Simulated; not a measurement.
# Reading a saddle point

A first-order saddle point of CH7BOSe, singlet, PBE0-D4/def2-TZVP, with one imaginary mode of 1064i cm⁻¹:

B1  (-0.959, 0.119, -0.498)
O2  (-0.134, 0.024, 0.739)
C3  (0.660, -1.141, 0.881)
H4  (-1.983, 0.715, -0.348)
H5  (-0.913, -0.839, -1.217)
H6  (0.563, 1.001, 0.062)
Se7  (0.445, 1.644, -1.449)
H8  (1.200, -1.074, 1.825)
H9  (0.022, -2.027, 0.888)
H10  (1.378, -1.237, 0.057)
H11  (-0.279, 2.815, -0.941)
(Å)

Program: an electronic-structure code. Basis: def2-TZVPP and def2-QZVPP. Cores are frozen in the correlated methods. Filled d shells of the heavier atoms are correlated. The def2 sets are not built for correlating such inner shells, so the correlated values are less sure here. Extrapolation: Hartree–Fock as exp(−7.88 √X), correlation as X^−2.97.

(1) Which contacts change along the imaginary mode, and what lies on either side? (Judge from chemistry; the calculation decides.)

(2) Which side is lower, and how far does the saddle lie above each? (Judge from chemistry; the value comes from the calculation.)

No T1 diagnostic of these runs exceeds 0.012.

## Answers

(1) The calculation gives: The step is CH₅BO ([BH2][O][CH3]) + H₂Se → BH₃Se ([BH2][SeH]) + CH₄O ([CH3][OH]) (still joined by a long B–O bond), with the molecules in contact on both sides. Shortening one way: B1–Se7, O2–H6; lengthening the same way: B1–O2, H6–Se7.
| pair | one side (Å) | saddle (Å) | other side (Å) |
| --- | --- | --- | --- |
| B1–Se7 | 3.17 | 2.28 | 2.02 |
| O2–H6 | 3.63 | 1.38 | 0.97 |
| B1–O2 | 1.34 | 1.49 | 1.64 |
| H6–Se7 | 1.47 | 1.65 | 2.57 |

(2) By the calculation: The side with B1–O2, H6–Se7 short is lower by 0.137 eV; the saddle lies 0.934 eV above it and 0.797 eV above the other (CCSD(T) at an estimated basis limit (MP2 extrapolated from triple and quadruple zeta, plus CCSD(T) − MP2 in triple zeta); electronic energies).

Labels in which every atom is bracketed show which atoms are joined, not bond orders.

For scale, one of the runs: CCSD(T)/def2-TZVPP, 239 basis functions, launched by `dft run in.yaml --threads 8 --pin off --events-out ev --progress --plain --max-ram 19148MiB`. Time: 23 s of wall clock on 8 CPU threads of an Intel Xeon 6975P-C; the host was shared. Peak host memory: 5.3 GiB.
